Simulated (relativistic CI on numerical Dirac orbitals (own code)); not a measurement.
# Ions with 75 electrons, Re I to Th XVI

Calculated at this level of theory: Dirac-Coulomb-Breit CI, separate exchange-only KLI orbitals for each configuration, QED by a radiative potential, valence Slater integrals scaled by 0.9, P86 correlation energy added to each configuration (own radial code, finite nucleus).

Configuration list (outside the closed core [Kr] 4d10 4f14): 5s2.5p6.5d7, 5s2.5p6.5d5.6s2, 5s2.5p6.5d6.6s, 5s2.5p6.5d6.5f, 5s2.5p5.5d8, 5s2.5p4.5d9, 5s.5p6.5d8. Levels of other configurations are missing.

Energies above each ion's lowest level, in cm⁻¹. Levels are followed by their leading LS label, which can pass from one level to another where the coupling changes.

```csv
Ion,5s2.5p6.5d7 4F_9/2,5s2.5p6.5d7 2P_3/2,5s2.5p6.5d7 4F_7/2,5s2.5p6.5d7 4F_3/2,5s2.5p6.5d7 4P_5/2,5s2.5p6.5d7 2G_9/2,5s2.5p6.5d7 4P_1/2
Re I,,,,,,,
Au V,0.0,10186.3,11255.7,18206.2,19724.5,21391.9,23034.0
Hg VI,0.0,11039.3,13903.3,21601.2,23209.1,24485.3,26629.4
Tl VII,0.0,11765.7,16798.9,25182.3,26874.5,27761.9,30344.2
Pb VIII,0.0,12415.7,19954.9,28976.9,30769.4,31254.1,34240.8
Bi IX,0.0,13016.4,23382.3,33004.4,34914.9,34986.2,38355.7
At XI,0.0,14128.2,31095.1,41826.8,44012.9,43245.1,47338.9
Rn XII,0.0,14656.1,35402.9,46653.3,48990.5,47804.7,52246.0
Fr XIII,0.0,15172.1,40026.6,51776.4,54270.0,52670.3,57451.8
Ra XIV,0.0,15679.4,44978.1,57210.9,59864.8,57856.4,62971.7
Ac XV,0.0,16180.4,50269.3,62971.3,65787.8,63376.6,68820.4
Th XVI,0.0,16676.8,55913.1,69072.4,72053.2,69245.0,75012.9
```

In the calculation the lowest level changes from 5s2.5p6.5d5.6s2 6S_5/2 to 5s2.5p6.5d7 4F_9/2 at Au V.

Between Z = 87 and 90 the energy of 5s2.5p6.5d7 2P_3/2 follows a local power law Z^2.8. For orientation: electrostatic splittings inside a shell grow about linearly with the screened charge, excitations that change n as its square, and fine structure as its fourth power; written in Z itself the exponents are larger, since the screened charge grows faster in proportion.

The members near neutrality are the least accurate: they can be off by several eV, miss lower levels of configurations outside the list, or start from a wrong lowest level.

Cost: 12 timed runs behind this took 0.77 to 1.6 s of wall time each (median 0.83 s), on one thread (processor not recorded).
